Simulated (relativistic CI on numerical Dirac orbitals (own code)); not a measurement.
Radial Dirac CI calculation of N3+.

Command:

```sh
python run_levels.py task.json out
```

Input:

```
atom N  Z=7  charge=3  electrons=4
nucleus A=14  rms_radius_fm=2.5582
hamiltonian dirac-coulomb  breit=on  qed=on  c_scale=1
orbitals kli  potential=per-configuration
slater_scale 1
correlation none
mixing on
grid step=0.0125 r_max=19.8
scf mixing=0.4 start=green max_iterations=72 tolerance=1e-14 node_fill=0.05
configurations
  [He] 2s2
  [He] 2s 2p
  [He] 2p2
end
```

Output:

```
SCF 1: [He] 2s2
 iter      energy (Ha)   residual   last orbital (Ha)
    1       -50.838275   6.91e-01     -3.44111
    2       -51.027423   3.89e-01     -3.11810
    3       -51.113561   4.45e-03     -2.76391
    4       -51.113554   3.28e-03     -2.76572
    5       -51.113572   3.25e-05     -2.76209
    6       -51.113572   4.08e-06     -2.76213
    7       -51.113572   1.16e-07     -2.76213
    8       -51.113572   4.89e-09     -2.76213
    9       -51.113572   1.21e-09     -2.76213
   10       -51.113572   1.13e-11     -2.76213
   11       -51.113572   1.14e-13     -2.76213
   12       -51.113572   1.05e-13     -2.76213
   13       -51.113572   7.81e-14     -2.76213
   14       -51.113572   8.78e-15     -2.76213
SCF 2: [He] 2s 2p
 iter      energy (Ha)   residual   last orbital (Ha)
    1       -50.444326   7.12e-01     -3.20533
    2       -50.691144   3.97e-01     -2.83424
    3       -50.798075   1.87e-02     -2.47783
    4       -50.798460   2.73e-03     -2.45572
    5       -50.798475   7.21e-05     -2.44966
    6       -50.798475   3.31e-05     -2.44963
    7       -50.798475   9.08e-07     -2.44971
    8       -50.798475   6.77e-09     -2.44971
    9       -50.798475   2.91e-09     -2.44971
   10       -50.798475   8.99e-12     -2.44971
   11       -50.798475   3.97e-12     -2.44971
   12       -50.798475   4.65e-13     -2.44971
   13       -50.798475   1.89e-13     -2.44971
   14       -50.798475   4.29e-14     -2.44971
      ... 2 steps not shown
SCF 3: [He] 2p2
 iter      energy (Ha)   residual   last orbital (Ha)
    1       -49.866056   7.75e-01     -3.20533
    2       -50.197964   4.23e-01     -2.77721
    3       -50.334608   9.97e-03     -2.36321
    4       -50.334661   3.49e-03     -2.37091
    5       -50.334692   1.06e-04     -2.36639
    6       -50.334692   4.10e-05     -2.36657
    7       -50.334692   9.72e-07     -2.36664
    8       -50.334692   7.94e-09     -2.36664
    9       -50.334692   4.34e-09     -2.36664
   10       -50.334692   1.30e-11     -2.36664
   11       -50.334692   1.92e-12     -2.36664
   12       -50.334692   1.19e-13     -2.36664
   13       -50.334692   2.50e-13     -2.36664
   14       -50.334692   7.04e-14     -2.36664
   15       -50.334692   1.75e-14     -2.36664
   16       -50.334692   2.44e-15     -2.36664
orbital energies (Ha): 1s -17.1051  2s -2.7621
configuration averages (Ha): Dirac-Coulomb, Breit, QED
  2s2                            -51.113572    0.004448    0.003012
  2s 2p                          -50.798475    0.004410    0.002900
  2p2                            -50.334692    0.004387    0.002785
levels: no., configuration, term, J, E (cm-1), weight
   1 2s2                    1S   0                0.0  0.93
   2 2s 2p                  3P*  0            68213.4  1.00
   3 2s 2p                  3P*  1            68273.2  1.00
   4 2s 2p                  3P*  2            68412.1  1.00
   5 2s 2p                  1P*  1           142992.3  1.00
   6 2p2                    3P   0           177816.1  1.00
   7 2p2                    3P   1           177886.9  1.00
   8 2p2                    3P   2           178005.0  1.00
   9 2p2                    1D   2           199571.6  1.00
  10 2p2                    1S   0           249933.9  0.93
lowest total energy -51.187609 Ha
end: converged
```

Against the reference input this run has: SCF tolerance 1e-14. The reference run ends at -51.187609 Ha with Breit and QED terms. The iteration limit was 72 against 150. The change (SCF tolerance 1e-14) leaves the energy and the levels as they were.

With so few configurations and no correlation, terms lie too far apart (by 10 to 50 % or more near neutrality), their order can be wrong, and levels of other configurations are missing.

Run time about 0.094 s of CPU on one thread of Neoverse-N1 (shared host).
